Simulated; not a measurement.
Consider the substitution at a C–C bond: `C[CH]1[SiH2][GeH2]1` + NH₃ → `N[CH]1[SiH2][GeH2]1` + CH₄.

Computed with an electronic-structure code on PBE0-D4/def2-TZVP structures; ΔE is electronic, products minus reactants. CCSD(T)/CBS adds triple-zeta CCSD(T) − MP2 to the extrapolated MP2 energy (def2 sets, frozen cores). This one scheme is used for every species. DFT in def2-TZVPP. For Ge outer-core shells are correlated without core-valence functions, which leaves a few kJ/mol of doubt a bond. Scalar relativity is left out up to krypton. One conformer a species, not always the lowest.

Task: Is it downhill or uphill in electronic energy at CCSD(T)/CBS, and by how much? (Estimate.)

Result: Computed: Uphill: ΔE = +9.7 kcal/mol.

Task: What do these levels give: r2SCAN-D4, PBE, r2SCAN, HF/def2-TZVPP, SCS-MP2/def2-TZVPP, MP2/def2-QZVPP? (Best estimate.)

Result: Computed: r2SCAN-D4 8.4, PBE 7.7, r2SCAN 8.4, HF/def2-TZVPP 8.2, SCS-MP2/def2-TZVPP 9.5, MP2/def2-QZVPP 10.3 kcal/mol.

Largest T1 diagnostic among the species: 0.012.

In def2-TZVPP, CCSD(T) changes the Hartree–Fock value by +1.2 kcal/mol (the triples alone add +0.1 kcal/mol) and MP2 changes it by +1.9 kcal/mol.

Wall times of runs on species here (4 to 12 atoms): PBE0-D4/def2-TZVPP single point (4 runs), 0.25 to 2.3 s each; CCSD(T)/def2-TZVPP single point (4 runs), 0.55 to 52 s each. They ran on 2 to 4 threads of various AMD EPYC and Intel Xeon processors (where recorded). Some hosts were shared, so the times are rough. The program was a development build.
